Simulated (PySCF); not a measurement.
Match the calculated data to a structure.

All candidates are C8H8O.

* Dipole: 1.39 D [PBE0/pcSseg-1]
* Rotational structure: rotational constants A, B, C: 5.097, 1.002, 0.837 GHz [GFN2-xTB]
* NMR, other nuclei: isotropic shieldings of nuclei other than C and H, by class: 208 (1 O) ppm [GIAO PBE0/pcSseg-1]
* 1H NMR: chemical shifts (computed TMS as zero) by class: 7.65 (2 H), 6.92 (2 H), 6.73 (1 H), 6.02 (1 H), 5.42 (1 H), 4.28 (1 H) ppm [GIAO PBE0/pcSseg-1]
* 13C NMR: chemical shifts (computed TMS as zero) by class: 163.7 (1 C), 144.0 (1 C), 133.8 (1 C), 133.6 (2 C), 118.9 (2 C), 114.8 (1 C) ppm [GIAO PBE0/pcSseg-1]

Gas-phase values; electronic properties from PySCF, density fitting. Levels stand in brackets. The structure is a single GFN2-xTB conformer in the gas phase; no vibrational or solvent corrections. NMR classes are plain means over equivalent atoms (diastereotopic ones count apart unless rotation or inversion swaps them), as if these changed places fast.

Question: Which candidate is it?
A. `Cc1cccccc1=O`
B. `c1ccc2c(c1)COC2`
C. `C=C/C(C=O)=C\C#CC`
D. `C=Cc1ccc(O)cc1`

Answer: D. It is `C=Cc1ccc(O)cc1`. Numbering: `[CH2:1]=[CH:2][c:3]1[cH:4][cH:5][c:6]([OH:7])[cH:8][cH:9]1`. Its formula, C8H8O, gives 5 degrees of unsaturation: 1 ring and 4 π bonds in the structure found (Kekulé form). 8 carbons fall into 6 classes; from least to most shielded: aromatic carbon bearing oxygen [C6] (163.7 ppm), alkene CH carbon [C2] (144.0 ppm), substituted aromatic carbon [C3] (133.8 ppm), aromatic CH carbon [C4/C9] (133.6 ppm, 2 C, up to 9.2 ppm apart in this geometry), aromatic CH carbon [C5/C8] (118.9 ppm, 2 C), terminal =CH2 carbon [C1] (114.8 ppm). Hydrogen classes from least to most shielded: 2 H on 2 aromatic CH carbons, C4/C9 (7.65 ppm, a mean of values up to 0.7 ppm apart in this geometry), 2 H on 2 aromatic CH carbons, C5/C8 (6.92 ppm), 1 H on an alkene CH carbon, C2 (6.73 ppm), 1 H on a terminal =CH2 carbon, C1 (6.02 ppm), 1 H on a terminal =CH2 carbon, C1 (5.42 ppm), 1 H on a phenol-type oxygen, O7 (4.28 ppm). The other shieldings belong to: 208 ppm, phenol-type oxygen [O7]. The optimised geometry has point group Cs and is an asymmetric top.

The others, at the same levels:
- `Cc1cccccc1=O` fails: it has 8 carbon classes against 6; its computed 13C shifts are 187.6 (1 C), 165.7 (1 C), 150.4 (1 C), 141.0 (1 C), 140.0 (1 C), 139.1 (1 C), 138.4 (1 C), 28.8 (1 C) ppm, 1H shifts are 7.56 (1 H), 7.34 (1 H), 7.33 (1 H), 7.16 (1 H), 7.10 (1 H), 2.33 (3 H) ppm and rotational constant A is 2.676 GHz (against 5.097 GHz).
- `C=C/C(C=O)=C\C#CC` fails: it has 8 carbon classes against 6; its computed 13C shifts are 192.2 (1 C), 144.9 (1 C), 141.0 (1 C), 130.4 (1 C), 123.3 (1 C), 120.7 (1 C), 85.6 (1 C), 7.1 (1 C) ppm, 1H shifts are 10.35 (1 H), 7.44 (1 H), 6.88 (1 H), 6.18 (1 H), 5.70 (1 H), 2.46 (3 H) ppm and rotational constant A is 2.713 GHz (against 5.097 GHz).
- `c1ccc2c(c1)COC2` fails: it has 4 carbon classes against 6; its computed 13C shifts are 146.3 (2 C), 132.5 (2 C), 126.2 (2 C), 79.3 (2 C) ppm, 1H shifts are 7.56 (2 H), 7.52 (2 H), 5.53 (4 H) ppm and rotational constant A is 3.754 GHz (against 5.097 GHz).

Each candidate is one conformer, not necessarily the lowest. Dipoles, sizes and rotational constants follow the conformer. The torsions of the flexible species, by atom-mapped SMILES:
- `[CH2:1]=[CH:2][c:3]1[cH:4][cH:5][c:6]([OH:7])[cH:8][cH:9]1`: C1–C2–C3–C4 179°, H–O7–C6–C5 180°
- `[CH2:1]=[CH:2]/[C:3]([CH:4]=[O:5])=[CH:6]\[C:7]#[C:8][CH3:9]`: C1–C2–C3–C4 -14°, C2–C3–C4–O5 176°

Timing: 6 timed runs behind this (inputs of 17 atoms) took 28 s to 2.4 min of wall time each (median 42 s), on one thread of Intel Xeon at 2.5 GHz (where recorded). Some hosts were shared with other jobs.
